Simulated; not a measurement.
The gradient vanishes at this geometry of [TeCl2]+.

```xyz
3

Te     0.2040     0.1703     1.4338
Cl     0.7841     0.9848    -0.6286
Cl    -0.9881    -1.1550    -0.8052
```
Charge +1, spin multiplicity 4.

Task: Is this stationary point a minimum or a saddle point for r2SCAN/def2-TZVP with def2 ECPs, unrestricted? Give the evidence from the Hessian.

Result: Minimum. Vibrational wavenumbers (cm⁻¹): 127, 153, 399. At this level the state lies 241.5 kJ/mol above the end found at multiplicity 2. At this point <S²> = 3.76. Spin–orbit coupling is left out, which matters for heavy atoms.
